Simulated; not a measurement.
Results at the PBE0-D4/def2-TZVP geometry: HOMO–LUMO gap (PBE/def2-TZVPP) 2.77 eV; HOMO–LUMO gap (PBE0/def2-TZVPP) 4.75 eV; LUMO energy (B3LYP/def2-TZVPP) -1.43 eV.

Each molecule was computed in one conformer, which needn't be the lowest.

Question: Which molecule gave them?
A. `O[CH]1[CH2][Al]1[Cl]`
B. `CC1BN1`
C. `C1=C[Se]C1`
D. `CC[SiH2]C#N`

Answer: A. The others give `CC1BN1`: 5.45, 7.70, -0.05; `C1=C[Se]C1`: 3.45, 5.44, -0.85; `CC[SiH2]C#N`: 6.33, 8.57, -0.71.

B3LYP here is the variant with VWN-RPA as its local correlation; programs differ in this.

Wall times of runs on species here: PBE0-D4/def2-TZVP vibrational analysis (3 runs), 2.2 to 2.6 min each. They ran on 2 to 4 threads of Arm Neoverse V1 or Arm Neoverse V2 (where recorded). Some shared hosts; development build.
